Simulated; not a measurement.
Problem. The mean radii <r> (bohr) of the occupied orbitals of an atom or ion are listed with their occupations. Method: non-relativistic Kohn-Sham, PBE, spin-polarised, spherical densities, point nucleus; computed with a radial shooting solver on a logarithmic mesh with Libxc functionals.

| orbital | occ. | <r> |
|---|---|---|
| 1s up | 1 | 0.01780 |
| 1s down | 1 | 0.01780 |
| 2s up | 1 | 0.07413 |
| 2s down | 1 | 0.07410 |
| 2p up | 3 | 0.06257 |
| 2p down | 3 | 0.06253 |
| 3s up | 1 | 0.1761 |
| 3s down | 1 | 0.1762 |
| 3p up | 3 | 0.1661 |
| 3p down | 3 | 0.1663 |
| 3d up | 2 | 0.1427 |

Name the element and its charge. Open shells, if any, are filled with parallel spins first.

Solution. Z = 85, astatine, charge +65: At65+ in [Ar] 3d2. The 1s radius gives Z: for a bare nucleus <r> = 1.5/Z, 0.01765 bohr for Z = 85, and screening makes it slightly larger (0.01780 here). The occupations add up to 20, and the charge is Z minus that.

Time and hardware: the run behind this took 0.13 s of wall time on one thread (processor not recorded).
